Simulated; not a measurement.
Results at the PBE0-D4/def2-TZVP geometry: HOMO–LUMO gap (PBE0/def2-TZVPP) 6.35 eV; LUMO energy (ωB97M-V/def2-TZVPP) 1.28 eV; HOMO energy (PBE0/def2-TZVPP) -7.05 eV.

Each molecule was computed in one conformer, which needn't be the lowest.

Task: Which molecule gave them?
A. `[SeH]C1CO1`
B. `CC(=S)O[SiH2]O`
C. `O[SiH2]/C(O)=C/S`
D. `OC1=NCN1`

Result: C. The others give `OC1=NCN1`: 8.01, 2.32, -7.11; `[SeH]C1CO1`: 6.69, 1.84, -6.77; `CC(=S)O[SiH2]O`: 4.89, 0.57, -6.42.

Wall times of runs on species here: PBE0-D4/def2-TZVP vibrational analysis (2 runs), 60 s to 2.6 min each. They ran on 2 threads of AMD EPYC 9R45 or Arm Neoverse V1. Shared hosts; development build.
